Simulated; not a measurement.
`C#[C][GeH2][NH2]` → `C#CN` + `[GeH2]`  (germylene formation by 1,1-elimination)

Isolated molecules relaxed with PBE0-D4/def2-TZVP; ΔE leaves out vibrations. CCSD(T)/CBS adds triple-zeta CCSD(T) − MP2 to the extrapolated MP2 energy (def2 sets, frozen cores). This one scheme is used for every species. DFT in def2-TZVPP. HSE06 is defined as in plane-wave codes. For Ge outer-core shells are correlated without core-valence functions, which leaves a few kJ/mol of doubt a bond. Scalar relativity is left out up to krypton. Each species was taken in one conformer, which may not be the lowest.

`C#[C][GeH2][NH2]`:

Cartesian coordinates in Å:
```
C -1.750 1.680 -0.261
C -0.994 0.746 -0.367
Ge 0.226 -0.724 -0.499
N 1.448 -0.769 0.868
H -2.419 2.504 -0.170
H 1.000 -0.576 -1.813
H -0.591 -2.019 -0.438
H 2.051 0.043 0.898
H 1.029 -0.884 1.781
```

`C#CN`:

Cartesian coordinates in Å:
```
C 0.192 -1.290 0.624
C -0.033 -0.235 0.094
N -0.348 0.924 -0.509
H 0.395 -2.221 1.094
H -0.321 1.736 0.089
H 0.115 1.085 -1.391
```

`[GeH2]`:

Cartesian coordinates in Å:
```
Ge -0.298 0.575 -0.374
H 1.167 0.210 0.139
H -0.869 -0.784 0.234
```

CCSD(T)/CBS gives +60.6 kcal/mol.

Problem. Another level gave +53.5 kcal/mol. Which?
A. HSE06-D4/def2-TZVPP
B. ωB97X-V/def2-TZVPP
C. r2SCAN0-D4/def2-TZVPP
D. HF/def2-TZVPP

Solution. D. HF/def2-TZVPP 53.5, r2SCAN0-D4 59.7, HSE06-D4 56.1, ωB97X-V 58.5 kcal/mol.

Problem. What do rigid-rotor, harmonic-oscillator terms from PBE0-D4/def2-TZVP frequencies (298.15 K, 1 bar) make of the CCSD(T)/CBS value? (Estimate.)

Solution. The program gave: ΔZPE = -3.4 kcal/mol, ΔH = +58.2 kcal/mol, ΔS = 147 J/(mol·K), ΔG = +47.7 kcal/mol.

Largest T1 diagnostic among the species: 0.012.

In def2-TZVPP, CCSD(T) changes the Hartree–Fock value by +9.0 kcal/mol (the triples alone add +1.5 kcal/mol) and MP2 changes it by +13.8 kcal/mol. From BLYP to BHLYP (50 % exact exchange), in def2-TZVPP and without D4, ΔE moves by +7.9 kcal/mol. Leaving LDA and LC-ωPBE aside and taking each functional with its dispersion term where it has one, the values, not all of them listed here, spread over 13.4 kcal/mol, from BLYP-D4 to PBE-QIDH. LDA lies +6.4 kcal/mol from PBE without D4.

CCSD(T)/CBS has its own doubt, a few kJ/mol and more with outer-core shells, so smaller differences from it don't rank the levels.

Wall-clock times of runs on species here (3 to 9 atoms): BLYP-D4/def2-TZVPP single point (3 runs), 0.45 to 2.2 s each; PBE0-D4/def2-TZVPP single point (3 runs), 0.55 to 3 s each; r2SCAN0-D4/def2-TZVPP single point (3 runs), 0.9 to 5.5 s each; LC-wPBE/def2-TZVPP single point, 2.7 s; CCSD(T)/def2-TZVPP single point (3 runs), 1.2 s to 1.9 min each; PBE0-D4/def2-TZVP vibrational analysis (3 runs), 3 s to 2.3 min each. They ran on 2 threads of Arm Neoverse V2 (where recorded). Some hosts were shared, and the program was a development build.
